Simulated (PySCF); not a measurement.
C6H6N, charge -1, singlet, at a GFN2-xTB geometry of the parent state (a state made from the parent by changing its charge) (in this run its highest filled SCF level lies above zero, so its values depend strongly on the basis, on diffuse functions most of all); PBE0/6-31G run with PySCF.

Input for PySCF:
```python
from pyscf import gto, scf, dft

mol = gto.M(
    atom='''
N     2.258485    0.304545    0.094640
C     0.894261    0.111235   -0.000301
C     0.380320   -1.039380   -0.621763
C    -0.967105   -1.215330   -0.621233
C    -1.878543   -0.362519   -0.070139
C    -1.365894    0.782331    0.538051
C    -0.004771    1.011533    0.571766
H     2.563203    1.251584    0.254737
H     2.826851   -0.209266   -0.559429
H     1.056058   -1.748037   -1.078900
H    -2.940455   -0.548618   -0.095845
H    -2.044102    1.494031    0.987417
H     0.379440    1.901267    1.051251
''',
    basis='6-31g',
    charge=-1,
    spin=0,
    verbose=4,
)

mf = dft.RKS(mol)
mf.xc = 'pbe0'
mf.kernel()
mf.analyze()
```

The log (banner, timings and long lists left out):

```
PySCF version 2.14.0

[INPUT] verbose = 4
[INPUT] num. atoms = 13
[INPUT] num. electrons = 50
[INPUT] charge = -1
[INPUT] spin (= nelec alpha-beta = 2S) = 0
[INPUT] symmetry False subgroup None
[INPUT] Mole.unit = angstrom
[INPUT] Symbol           X                Y                Z      unit          X                Y                Z       unit  Magmom
[INPUT]  1 N      2.258485000000   0.304545000000   0.094640000000 AA    4.267918106438   0.575506642606   0.178843680429 Bohr   0.0
[INPUT]  2 C      0.894261000000   0.111235000000  -0.000301000000 AA    1.689908373880   0.210203685466  -0.000568807563 Bohr   0.0
[INPUT]  3 C      0.380320000000  -1.039380000000  -0.621763000000 AA    0.718700639695  -1.964143539350  -1.174961784388 Bohr   0.0
[INPUT]  4 C     -0.967105000000  -1.215330000000  -0.621233000000 AA   -1.827563583697  -2.296640850968  -1.173960229542 Bohr   0.0
[INPUT]  5 C     -1.878543000000  -0.362519000000  -0.070139000000 AA   -3.549931783219  -0.685061624951  -0.132543500651 Bohr   0.0
[INPUT]  6 C     -1.365894000000   0.782331000000   0.538051000000 AA   -2.581165575187   1.478391328757   1.016769031048 Bohr   0.0
[INPUT]  7 C     -0.004771000000   1.011533000000   0.571766000000 AA   -0.009015883340   1.911520335960   1.080481147338 Bohr   0.0
[INPUT]  8 H      2.563203000000   1.251584000000   0.254737000000 AA    4.843751671664   2.365150981888   0.481383163793 Bohr   0.0
[INPUT]  9 H      2.826851000000  -0.209266000000  -0.559429000000 AA    5.341974184953  -0.395455427183  -1.057167596139 Bohr   0.0
[INPUT] 10 H      1.056058000000  -1.748037000000  -1.078900000000 AA    1.995660391656  -3.303311185606  -2.038825515793 Bohr   0.0
[INPUT] 11 H     -2.940455000000  -0.548618000000  -0.095845000000 AA   -5.556654631608  -1.036737767007  -0.181120800409 Bohr   0.0
[INPUT] 12 H     -2.044102000000   1.494031000000   0.987417000000 AA   -3.862792950676   2.823309411610   1.865947700740 Bohr   0.0
[INPUT] 13 H      0.379440000000   1.901267000000   1.051251000000 AA    0.717037680705   3.592873919673   1.986576478175 Bohr   0.0

nuclear repulsion = 263.304583725856
number of shells = 47
number of NR pGTOs = 178
number of NR cGTOs = 75
basis = 6-31g
ecp = {}

******** <class 'pyscf.dft.rks.RKS'> ********
method = RKS
initial guess = minao
damping factor = 0
level_shift factor = 0
DIIS = <class 'pyscf.scf.diis.CDIIS'>
diis_start_cycle = 1
diis_space = 8
diis_damp = 0
SCF conv_tol = 1e-09
SCF conv_tol_grad = None
SCF max_cycles = 50
direct_scf = True
direct_scf_tol = 1e-13
XC library pyscf.dft.libxc version 7.1.2
    S. Lehtola, C. Steigemann, M. J. T. Oliveira, and M. A. L. Marques,  SoftwareX 7, 1–5 (2018)
XC functionals = pbe0
    C. Adamo and V. Barone,  J. Chem. Phys. 110, 6158 (1999)
    M. Ernzerhof and G. E. Scuseria,  J. Chem. Phys. 110, 5029 (1999)
radial grids:
    Treutler-Ahlrichs [JCP 102, 346 (1995); DOI:10.1063/1.469408] (M4) radial grids

becke partition: Becke, JCP 88, 2547 (1988); DOI:10.1063/1.454033
pruning grids: <function nwchem_prune>
grids dens level: 3
symmetrized grids: False
atomic radii adjust function: <function treutler_atomic_radii_adjust>
small_rho_cutoff = 0
Set gradient conv threshold to 3.16228e-05
Initial guess from minao.
tot grids = 157464
init E= -287.837356929056
  HOMO = -0.209826152617469  LUMO = -0.068055234003686  gap/eV = 3.85778
cycle= 1 E= -286.333230708736  delta_E=  1.5  |g|= 0.68  |ddm|= 3.92
  HOMO = 0.219052174399133  LUMO = 0.265074162877015  gap/eV = 1.25232
cycle= 2 E= -284.764187400777  delta_E= 1.57  |g|= 1.66  |ddm|= 12.8
  HOMO = 0.0478661941226808  LUMO = 0.224938164110492  gap/eV = 4.81837
cycle= 3 E= -286.385318206905  delta_E= -1.62  |g|= 0.561  |ddm|= 12.8
  HOMO = 0.0624201814940637  LUMO = 0.208175277891027  gap/eV = 3.96620
cycle= 4 E= -286.469731779864  delta_E= -0.0844  |g|= 0.207  |ddm|= 0.624
  HOMO = 0.0932033199202069  LUMO = 0.21640416373624  gap/eV = 3.35247
cycle= 5 E= -286.485362196975  delta_E= -0.0156  |g|= 0.0854  |ddm|= 0.603
  HOMO = 0.0919273230798401  LUMO = 0.224292213752683  gap/eV = 3.60183
cycle= 6 E= -286.4872229565  delta_E= -0.00186  |g|= 0.0364  |ddm|= 0.157
  HOMO = 0.0938967918375564  LUMO = 0.224377611584454  gap/eV = 3.55056
cycle= 7 E= -286.487587247823  delta_E= -0.000364  |g|= 0.0107  |ddm|= 0.0709
  HOMO = 0.0942517669745486  LUMO = 0.224120248064848  gap/eV = 3.53390
cycle= 8 E= -286.48762082357  delta_E= -3.36e-05  |g|= 0.00246  |ddm|= 0.0213
  HOMO = 0.0942476491591744  LUMO = 0.224177840014246  gap/eV = 3.53558
cycle= 9 E= -286.4876226577  delta_E= -1.83e-06  |g|= 0.000449  |ddm|= 0.00527
  HOMO = 0.0942561551087731  LUMO = 0.224187436398937  gap/eV = 3.53561
cycle= 10 E= -286.487622708507  delta_E= -5.08e-08  |g|= 0.000235  |ddm|= 0.000885
  HOMO = 0.0942365586590221  LUMO = 0.224176051382893  gap/eV = 3.53583
cycle= 11 E= -286.487622730851  delta_E= -2.23e-08  |g|= 4.4e-05  |ddm|= 0.000638
  HOMO = 0.0942342906816733  LUMO = 0.224175292678288  gap/eV = 3.53587
cycle= 12 E= -286.487622733037  delta_E= -2.19e-09  |g|= 3.41e-05  |ddm|= 0.000257
  HOMO = 0.0942323294874632  LUMO = 0.224175479511455  gap/eV = 3.53593
cycle= 13 E= -286.487622733959  delta_E= -9.22e-10  |g|= 7.61e-06  |ddm|= 0.000171
  HOMO = 0.0942332854930146  LUMO = 0.224175132861124  gap/eV = 3.53590
Extra cycle  E= -286.487622734042  delta_E= -8.31e-11  |g|= 9.73e-06  |ddm|= 6.2e-05
converged SCF energy = -286.487622734042
**** SCF Summaries ****
Total Energy =                        -286.487622734042077
Nuclear Repulsion Energy =             263.304583725856048
One-electron Energy =                 -917.602315363461798
Two-electron Energy =                  367.810108903563730
Two-electron Coulomb Energy =          409.525459266529197
DFT Exchange-Correlation Energy =      -41.715350362965488
HOMO-LUMO gap [eV] =                     3.535897768885538
**** MO energy ****
MO #1   energy= -14.2284516522332  occ= 2
MO #2   energy= -10.0702449693733  occ= 2
MO #3   energy= -10.0274774794146  occ= 2
MO #4   energy= -10.0252415821328  occ= 2
MO #5   energy= -9.99929175624398  occ= 2
MO #6   energy= -9.99606808473123  occ= 2
MO #7   energy= -9.92593322617968  occ= 2
MO #8   energy= -0.777352697230213 occ= 2
MO #9   energy= -0.65488822810436  occ= 2
MO #10  energy= -0.549993641433914 occ= 2
MO #11  energy= -0.53662067037031  occ= 2
MO #12  energy= -0.423363346292131 occ= 2
MO #13  energy= -0.409182337638973 occ= 2
MO #14  energy= -0.349864449201817 occ= 2
MO #15  energy= -0.324068112560294 occ= 2
MO #16  energy= -0.288486682546185 occ= 2
MO #17  energy= -0.238597580063562 occ= 2
MO #18  energy= -0.225948714386114 occ= 2
MO #19  energy= -0.204032776069127 occ= 2
MO #20  energy= -0.188056451686899 occ= 2
MO #21  energy= -0.150815269874729 occ= 2
MO #22  energy= -0.124307968999658 occ= 2
MO #23  energy= -0.0361795918219601 occ= 2
MO #24  energy= -0.0127230778523506 occ= 2
MO #25  energy= 0.0942332854930146 occ= 2
MO #26  energy= 0.224175132861124  occ= 0
MO #27  energy= 0.236340976139671  occ= 0
MO #28  energy= 0.256628457345267  occ= 0
MO #29  energy= 0.285286027244439  occ= 0
MO #30  energy= 0.308822555915772  occ= 0
MO #31  energy= 0.349382055661052  occ= 0
MO #32  energy= 0.364690243264338  occ= 0
MO #33  energy= 0.379916274822516  occ= 0
 ** Mulliken pop on meta-lowdin orthogonal AOs  **
 ** Mulliken pop  **
 ** Mulliken atomic charges  **
charge of    0N =     -0.44397
charge of    1C =      0.06799
charge of    2C =     -0.20713
charge of    3C =     -0.46251
charge of    4C =     -0.18459
charge of    5C =     -0.14608
charge of    6C =     -0.24184
charge of    7H =      0.19066
charge of    8H =      0.20283
charge of    9H =      0.04722
charge of   10H =      0.05558
charge of   11H =      0.05634
charge of   12H =      0.06550

WARN: System has nonzero charge -1; the dipole moment is origin-dependent.
Location of origin: [0. 0. 0.]

Dipole moment(X, Y, Z, Debye):  4.44645,  4.44453,  0.91225
```
